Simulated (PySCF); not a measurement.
A species of formula C7H14S has this rotational fingerprint, computed with PBE0-D3(BJ)/def2-SVP geometry optimisation, gas phase (PySCF 2.14.0):

- Rotational constants: A = 3040, B = 911.8, C = 846.6 MHz
- Dipole components: |μa| = 0.60 D, |μb| = 0.46 D, |μc| = 0.33 D
- Inertial defect: -123.58 u·Å²
- κ: -0.94

Question: Which structure is it? (One computed conformer of each.)
A. `[CH2:1]=[C:2]([CH2:3][CH:4]([CH3:5])[CH3:6])[S:7][CH3:8]` with C1–C2–C3–C4 113°, C2–C3–C4–C5 177°, C1–C2–S7–C8 -1°
B. `[CH3:1][S:2][C@@H:3]1[CH2:4][C@@H:5]1[CH:6]([CH3:7])[CH3:8]` with C1–S2–C3–C4 -74°, C4–C5–C6–C7 83°
C. `[CH2:1]=[C:2]([S:3][CH2:4][CH3:5])[CH:6]([CH3:7])[CH3:8]` with C1–C2–S3–C4 -11°, C2–S3–C4–C5 -74°, C1–C2–C6–C7 -26° (2-(ethylthio)-3-methyl-1-butene)
D. `[CH3:1][S:2][C@@H:3]1[CH2:4][C@H:5]1[CH:6]([CH3:7])[CH3:8]` with C1–S2–C3–C4 144°, C4–C5–C6–C7 153°
E. `[CH3:1][CH2:2][S:3][CH2:4][CH:5]1[CH2:6][CH2:7][CH2:8]1` with C1–C2–S3–C4 -74°, C2–S3–C4–C5 176°, S3–C4–C5–C6 -174°, C4–C5–C6–C7 141°, C5–C6–C7–C8 -19°, C6–C7–C8–C5 19°, C4–C5–C8–C7 -141°
F. `[CH3:1][CH:2]([CH3:3])[C@@H:4]1[CH2:5][C@@H:6]1[CH2:7][SH:8]` with C1–C2–C4–C5 160°, C5–C6–C7–S8 -159°, C6–C7–S8–H -58°

Answer: A. It is C=C(CC(C)C)SC, a near-prolate asymmetric top, point group C1. The candidates at the same level (rigid rotor, commonest isotopes):

| SMILES | A (MHz) | B (MHz) | C (MHz) | μa (D) | μb (D) | μc (D) | Δ (u·Å²) | point group | rotor |
| --- | --- | --- | --- | --- | --- | --- | --- | --- | --- |
| CCSCC1CCC1 | 4077 | 738.3 | 723.8 | 0.17 | 1.36 | 0.52 | -110.25 | C1 | near-prolate asymmetric top |
| C=C(SCC)C(C)C | 3022 | 952.9 | 900.6 | 0.45 | 0.60 | 0.46 | -136.47 | C1 | near-prolate asymmetric top |
| CC(C)[C@@H]1C[C@@H]1CS | 2471 | 1056 | 814.8 | 0.44 | 1.46 | 0.32 | -62.98 | C1 | asymmetric top |
| C=C(CC(C)C)SC | 3040 | 911.8 | 846.6 | 0.60 | 0.46 | 0.33 | -123.58 | C1 | near-prolate asymmetric top |
| CS[C@@H]1C[C@H]1C(C)C | 2933 | 975.4 | 787.2 | 1.33 | 0.99 | 0.23 | -48.43 | C1 | asymmetric top |
| CS[C@@H]1C[C@@H]1C(C)C | 3103 | 995.5 | 858.1 | 0.35 | 1.36 | 0.15 | -81.59 | C1 | asymmetric top |

`CC(C)[C@@H]1C[C@@H]1CS` has A 19 % too low; `CS[C@@H]1C[C@H]1C(C)C` has C 7 % too low; `CS[C@@H]1C[C@@H]1C(C)C` has B 9 % too high; `CCSCC1CCC1` has A 34 % too high; `C=C(SCC)C(C)C` has C 6 % too high. No structure here is proved a minimum.

Timing: 6 timed runs behind this (PBE0-D3(BJ)/def2-SVP geometry optimisation; inputs of 22 atoms) took 77 s to 6 min of wall time each (median 2.7 min), on one thread of various Arm Neoverse and Intel Xeon processors (where recorded). Some hosts were shared, so the times are rough.
